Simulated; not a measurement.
input.yaml

```yaml
crystal:
  periodic: [false, false, false]
  atoms:
    - { symbol: Al, position_ang: [-0.04703, -0.250895, 0.020358] }
    - { symbol: C, position_ang: [0.037459, -0.155938, 2.169091] }
    - { symbol: H, position_ang: [-0.726247, -0.533622, 2.880205] }
    - { symbol: H, position_ang: [1.047879, -0.385095, 2.562808] }
    - { symbol: H, position_ang: [-0.100095, 0.950351, 2.166895] }
    - { symbol: C, position_ang: [1.703013, -0.089249, -0.844498] }
    - { symbol: H, position_ang: [2.45255, -0.741973, -0.352438] }
    - { symbol: H, position_ang: [1.644609, -0.374506, -1.914388] }
    - { symbol: H, position_ang: [2.069753, 0.956964, -0.794672] }
    - { symbol: Cl, position_ang: [-1.850743, 0.725661, -0.642736] }
    - { symbol: H, position_ang: [-0.477879, -1.924185, 0.396242] }
    - { symbol: H, position_ang: [-0.325968, -1.321315, 1.288032] }
basis:
  gaussian: { orbitals: cc-pVDZ }
hamiltonian:
  xc: pbe
md:
  timestep: 0.5
  n_steps: 200
  ensemble: nve
  temperature: 300.0
  initial_velocities: maxwell_boltzmann
  seed: 9358
```

Launched with:

```bash
$ dft run input.yaml --threads 2 --pin off --max-ram 3072MiB --backend cpu --events-out ev --progress --plain --runs-dir out
```

Hardware: 2 threads of AMD EPYC 7R13 Processor (Zen 3) (shared host).

Problem. Roughly how long does this run take, and how much memory?

Solution. 4.6 min, with a peak of 0.17 GiB, for 201 ionic steps.
